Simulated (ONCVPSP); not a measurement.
# Building the ONCV potential for plutonium (Pu) (PBE, scalar-relativistic).

- Element: Pu
- Generator: ONCVPSP 4.0.1
- Type: optimised norm-conserving Vanderbilt (ONCV)
- Functional: PBE
- Relativity: scalar-relativistic
- Frozen core: [Xe] 4f14 5d10 6s2
- Valence charge: 14
- Reference configuration: 5f6 6p6 7s1.5 (charge +0.5)
- Partial waves: 7s: rc 2.65 bohr, ncon 3, nbas 5, qcut 2.6 1/bohr, 2 projectors, debl 2.9 Ha; 6p: rc 1.85 bohr, ncon 4, nbas 7, qcut 3.6 1/bohr, 2 projectors, debl 3.7 Ha; d scattering state at 0.05 Ha: rc 2.60 bohr, ncon 3, nbas 7, qcut 3.6 1/bohr, 2 projectors, debl 3.1 Ha; 5f: rc 1.90 bohr, ncon 3, nbas 7, qcut 9.9 1/bohr, 2 projectors, debl 1.9 Ha
- Local potential: polynomial inside 1.40 bohr (lpopt 5, dvloc0 6 Ha)
- Core correction: Teter function, fcfact 3.75, rcfact 1.45

Question: Does this generation succeed?

Answer: No. ONCVPSP 4.0.1 stopped with "test_data: must have ncon+3 <= nbas <= ncon+5, l= 0": the input breaks a rule of the program on the basis size: nbas must lie between ncon + 3 and ncon + 5.

Time and hardware: the ONCVPSP run behind this lasted 0.01 s of wall time on one thread (processor not recorded).
